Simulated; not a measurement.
Reactions of `CCCCCCC=O`.

Program: an electronic-structure code. Geometries: PBE0-D4/def2-TZVP. ΔE: electronic, gas phase. CCSD(T)/CBS is the MP2 limit (def2-TZVPP, def2-QZVPP) plus CCSD(T) − MP2 in def2-TZVPP, frozen cores. This one scheme is used for every species. Functionals use def2-TZVPP. B3LYP here is the variant with VWN-RPA as its local correlation; programs differ in this. Each species was taken in one conformer, which may not be the lowest.

| reaction | CCSD(T)/CBS(def2) (kJ/mol) |
| --- | --- |
| `CCCCCCC=O` → `CCCC(=O)CCC` | -31 |
| `CCCCCCC=O` + `CCCC` → `CCCCCCCC=O` + `CCC` | ? |
| `CCCCCCC=O` + `O[SiH3]` → `O=CO[SiH3]` + `CCCCCC` | -32 |
| `CCCCCCC=O` + `OCO` → `O=CCOCO` + `CCCCC` | 47 |
| `CCCCCCC=O` + `CCCCO` → `CCCCOCCCC` + `CCC=O` | 38 |
| `CCCCCCC=O` + `C=CC(=O)O` → `C=CC(=O)OCCCC` + `CCC=O` | 32 |
| `CCCCCCC=O` + H₂O → `O=CCCO` + `CCCC` | ? |

Question: Fill in the missing values. (Estimate.)

Answer: The calculation gave: `CCCCCCC=O` + `CCCC` → `CCCCCCCC=O` + `CCC`: +2.6 kJ/mol; `CCCCCCC=O` + H₂O → `O=CCCO` + `CCCC`: +51.6 kJ/mol.

Largest T1 diagnostic: 0.016, for `O=CO[SiH3]`.

Wall-clock times of runs on species here: PBE0-D4/def2-TZVP vibrational analysis (8 runs), 0.8 s to 3.7 min each. They ran on 2 to 4 threads of various AMD EPYC and Arm Neoverse processors (where recorded). Some shared hosts; development build.
